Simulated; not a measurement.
Q: Neutral francium is in [Rn] 7s1. Calculated with a radial shooting solver on a logarithmic mesh with Libxc functionals: scalar-relativistic Kohn-Sham, PBEsol, spin-polarised, spherical densities, finite nucleus; Fermi nuclear charge, rms radius of each element as measured or else 0.836 A^(1/3) + 0.57 fm. Open shells are filled with parallel spins first. One electron is removed from 7s, 6s, 5d, 6p in turn, with full relaxation. Which removal costs least, and what does each cost?

A: 7s 4.112 eV; 6p 16.034 eV; 6s 33.079 eV; 5d 64.537 eV. The 7s electron leaves first.

Cost: 5 timed runs behind this needed 0.28 to 3.2 s of wall time each (median 0.29 s), on one thread (processor not recorded).
